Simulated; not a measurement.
C₂H₇Cl₂GaO, singlet, at a GFN2-xTB geometry (such geometries of metal compounds can be far from the true shape); R2SCAN/def2-TZVPPD.

The program was given this input:
Input:
```yaml
crystal:
  periodic: [false, false, false]
  atoms:
    - {symbol: Ga, position_ang: [-0.10677442, -0.16957542, 0.45734829]}
    - {symbol: Cl, position_ang: [0.17638045, 1.89102081, 0.83410694]}
    - {symbol: Cl, position_ang: [1.65525436, -1.34515414, 0.37486031]}
    - {symbol: C, position_ang: [-1.91595570, -1.03179629, 0.79593060]}
    - {symbol: H, position_ang: [-2.71855682, -0.37877201, 0.45230614]}
    - {symbol: H, position_ang: [-2.06412850, -1.21586133, 1.86165025]}
    - {symbol: H, position_ang: [-1.98080385, -1.98604898, 0.27330927]}
    - {symbol: C, position_ang: [-0.90754675, 0.69455487, -2.74898326]}
    - {symbol: O, position_ang: [-0.18028598, -0.08569382, -1.80855840]}
    - {symbol: H, position_ang: [-0.30210225, 1.52164771, -3.12429495]}
    - {symbol: H, position_ang: [-1.77141814, 1.09614302, -2.22274758]}
    - {symbol: H, position_ang: [-1.24331292, 0.06885432, -3.57978208]}
    - {symbol: H, position_ang: [0.63583988, -0.41985903, -2.20389854]}
basis:
  gaussian:
    orbitals: def2-TZVPPD.json
hamiltonian:
  xc: r2scan
```
The basis file holds def2-TZVPPD in the JSON format of the Basis Set Exchange.

Output, abridged:

```
Functional definition: r2SCAN
1969 factors; their error is unknown
mean field evaluation 1: about -81646.9734 eV, gradient 8.3e1 eV
mean field evaluation 2: about -81628.5543 eV, gradient 1.2e2 eV
mean field evaluation 4: about -81660.6022 eV, gradient 8.2e0 eV
mean field evaluation 8: about -81660.7219 eV, gradient 2.9e-1 eV
mean field evaluation 16: about -81660.6613 eV, gradient 1.2e-3 eV
mean field -81660.66126358 eV, -3000.9739498524 hartree, gradient 2.5e-5 eV, S^2 0.000000; 0 other end points of the search recorded, 0 dependent functions left out
reference -81660.66129066 eV, -3000.9739508475 hartree; 46, 46 occupied and 343, 343 virtual orbitals, 1969 factors
Total energy: -81660.66129066 eV, -3000.9739508475 hartree
```
